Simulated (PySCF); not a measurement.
C₂H, doublet, at a GFN2-xTB geometry. Base run: DF-SVWN5/aug-cc-pVDZ run with PySCF.

Input for PySCF:
```python
from pyscf import gto, scf, dft
import numpy

mol = gto.M(
    atom='''
C    -0.00000000   -0.00000000   -0.46866096
C     0.00000000    0.00000000    0.72327087
H    -0.00000000   -0.00000000   -1.52765945
''',
    basis='aug-cc-pvdz',
    spin=1,
    verbose=4,
)
print('smallest overlap eigenvalue', numpy.linalg.eigvalsh(mol.intor('int1e_ovlp'))[0])

mf = dft.UKS(mol)
mf.xc = 'lda,vwn'
mf = mf.density_fit(auxbasis='def2-universal-jkfit')
mf.kernel()
```

The base run was repeated with changes; each row names its change, and settings that it needs were set with it.

```json
[
 {"change": "base", "ΔE vs base (mEh)": "0.000", "basis functions": "55", "orbitals kept": "55", "dipole (D)": "0.79", "SCF cycles": "11", "outcome": "converged"},
 {"change": "uncontracted = on (with basis='unc-aug-cc-pvdz')", "ΔE vs base (mEh)": "-14.187", "basis functions": "81", "orbitals kept": "81", "dipole (D)": "0.79", "SCF cycles": "11", "outcome": "converged"},
 {"change": "cart = on", "ΔE vs base (mEh)": "-4.892", "basis functions": "59", "orbitals kept": "59", "dipole (D)": "0.79", "SCF cycles": "11", "outcome": "converged"},
 {"change": "remove_linear_dep_ threshold = 1e-8", "ΔE vs base (mEh)": "0.000", "basis functions": "55", "orbitals kept": "55", "dipole (D)": "0.79", "SCF cycles": "11", "outcome": "converged"},
 {"change": "remove_linear_dep_ threshold = 1e-6", "ΔE vs base (mEh)": "0.000", "basis functions": "55", "orbitals kept": "55", "dipole (D)": "0.79", "SCF cycles": "11", "outcome": "converged"},
 {"change": "remove_linear_dep_ threshold = 1e-2", "ΔE vs base (mEh)": "-", "basis functions": "55", "orbitals kept": "-", "dipole (D)": "-", "SCF cycles": "50", "outcome": "not converged"},
 {"change": "remove_linear_dep_ threshold = 1e-5", "ΔE vs base (mEh)": "0.000", "basis functions": "55", "orbitals kept": "55", "dipole (D)": "0.79", "SCF cycles": "11", "outcome": "converged"},
 {"change": "remove_linear_dep_ threshold = 1e-4", "ΔE vs base (mEh)": "0.000", "basis functions": "55", "orbitals kept": "55", "dipole (D)": "0.79", "SCF cycles": "11", "outcome": "converged"},
 {"change": "remove_linear_dep_ threshold = 1e-3", "ΔE vs base (mEh)": "-", "basis functions": "55", "orbitals kept": "-", "dipole (D)": "-", "SCF cycles": "50", "outcome": "not converged"}
]
```

Open shells are given as the SCF converged; they aren't shown to be the lowest states, and a large step between rows can be another state.
